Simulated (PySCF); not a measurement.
# Exact mass, isotope pattern and composition

Species: [Mo(NMe)F5]2-, `C[N]=[Mo-2]([F])([F])([F])([F])[F]` [radical].

Calculated from tabulated atomic weights, isotope masses and abundances; no fragmentation.

Problem. What are the average molar mass and the monoisotopic mass?

Solution. For [CH3F5MoN]2-, with standard atomic weights, 1 × 95.950 + 1 × 14.007 + 1 × 12.011 + 3 × 1.008 + 5 × 18.998 = 219.982 g/mol. From the most abundant isotopes (98Mo, 14N, 12C, 1H, 19F), 1 × 97.905408 + 1 × 14.003074 + 1 × 12.000000 + 3 × 1.007825 + 5 × 18.998403 = 221.9240 u for neutral atoms; the ion's mass is 221.9251 u once 2 electron masses (0.000549 u) are added.

Problem. What cluster does the ion itself show when like nominal masses merge?

Solution. 
| nominal mass | m/z (centroid) | relative intensity |
| --- | --- | --- |
| 216 | 107.9632 | 61.1 |
| 217 | 108.4642 | 0.9 |
| 218 | 108.9624 | 38.1 |
| 219 | 109.4628 | 66.2 |
| 220 | 109.9622 | 69.7 |
| 221 | 110.4628 | 40.4 |
| 222 | 110.9625 | 100.0 |
| 223 | 111.4635 | 1.5 |
| 224 | 111.9636 | 39.7 |
| 225 | 112.4645 | 0.6 |

Lines under 0.1 % of the tallest are left out. Abundances used (%; other tables differ somewhat): 92Mo 14.84, 94Mo 9.25, 95Mo 15.92, 96Mo 16.68, 97Mo 9.55, 98Mo 24.13, 100Mo 9.63; 14N 99.632, 15N 0.368; 12C 98.93, 13C 1.07; 1H 99.9885, 2H 0.0115.

Problem. What resolving power m/Δm just matches the spacing of the species with one 15N and with one 13C?

Solution. They lie 0.00632 u apart at mass 222.92, so m/Δm is about 35000.

Problem. What share of all these ions is the monoisotopic species?

Solution. 0.2413 × 0.99632 × 0.9893 × 0.999885^3 × 1^5 = 23.78 %.

Problem. Give the mass fraction of each element.

Solution. Mo 43.62 %, N 6.37 %, C 5.46 %, H 1.37 %, F 43.18 %.

The PBE0-D3(BJ)/def2-SVP geometry optimisation behind this (11 atoms in its input) took 3 min on one thread (processor not recorded).
